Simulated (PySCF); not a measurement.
Identify the unknown among the candidates.

All candidates are C7H10NO (charge +1).

| technique | computed result |
| --- | --- |
| UV, first state | lowest singlet excitation: 4.93 eV (251 nm, f = 0.060) [TDDFT wB97X-D/def2-SVPD] |
| UV, strongest line | among the 6 lowest singlet transitions: S4 at 6.78 eV (183 nm, f = 0.614) [TDDFT wB97X-D/def2-SVPD] |
| Polarisability | 90.7 au [wB97X-D/def2-SVPD] |
| Rotational structure | rotational constants A, B, C: 3.508, 1.104, 0.848 GHz [PBE0-D3(BJ)/def2-SVP] |

Electronic properties: PySCF, gas phase, density fitting. Levels stand in brackets. Isolated species at its PBE0-D3(BJ)/def2-SVP geometry (one conformer only).

Question: Which candidate is it?
A. `C=CCc1coc[n+]1C`
B. `COc1cc[n+](C)cc1`
C. `COc1cccc([NH3+])c1`

Answer: C. It is `COc1cccc([NH3+])c1`. Numbering: `[CH3:1][O:2][c:3]1[cH:4][cH:5][cH:6][c:7]([NH3+:8])[cH:9]1`. S1 is mainly HOMO→LUMO (weight 0.87); the largest Löwdin shares of the orbital it empties are 0.25 on the aryl ether oxygen, 0.17 on an aromatic CH carbon, 0.13 on an aromatic CH carbon and 0.12 on the aromatic carbon bearing oxygen, of the orbital it fills 0.18 on an aromatic CH carbon, 0.17 on the aromatic carbon bearing nitrogen, 0.16 on an aromatic CH carbon and 0.15 on an aromatic CH carbon. By its constants the optimised geometry is an asymmetric top.

The others, at the same levels:
- `C=CCc1coc[n+]1C` fails: its computed lowest singlet excitation is 5.86 eV (211 nm, f = 0.060) (against 4.93 eV), strongest line among the 6 lowest singlet transitions is S5 at 7.69 eV (161 nm, f = 0.204) (against S4 at 6.78 eV) and static isotropic polarisability is 85.0 au (against 90.7 au).
- `COc1cc[n+](C)cc1` fails: its computed lowest singlet excitation is 5.50 eV (225 nm, f = 0.017) (against 4.93 eV), strongest line among the 6 lowest singlet transitions is S5 at 7.21 eV (172 nm, f = 0.621) (against S4 at 6.78 eV) and rotational constant A is 4.911 GHz (against 3.508 GHz).

Each candidate is one conformer, not necessarily the lowest. The conformers computed, where there is a choice (atom-mapped SMILES and torsion angles):
- `[CH3:1][O:2][c:3]1[cH:4][cH:5][cH:6][c:7]([NH3+:8])[cH:9]1`: C1–O2–C3–C4 0°
- `[CH2:1]=[CH:2][CH2:3][c:4]1[cH:5][o:6][cH:7][n+:8]1[CH3:9]`: C1–C2–C3–C4 126°, C2–C3–C4–C5 109°
- `[CH3:1][O:2][c:3]1[cH:4][cH:5][n+:6]([CH3:7])[cH:8][cH:9]1`: C1–O2–C3–C4 179°

Wall times with 19 atoms in the input: TDDFT wB97X-D/def2-SVPD (3 runs), 83 s to 2.2 min each; PBE0-D3(BJ)/def2-SVP geometry optimisation (2 runs), 1.9 to 3.1 min each. They ran on one thread of Arm Neoverse N1 or Arm Neoverse V1. This isn't a like-for-like benchmark. The hosts were shared with other jobs, which can slow a run.
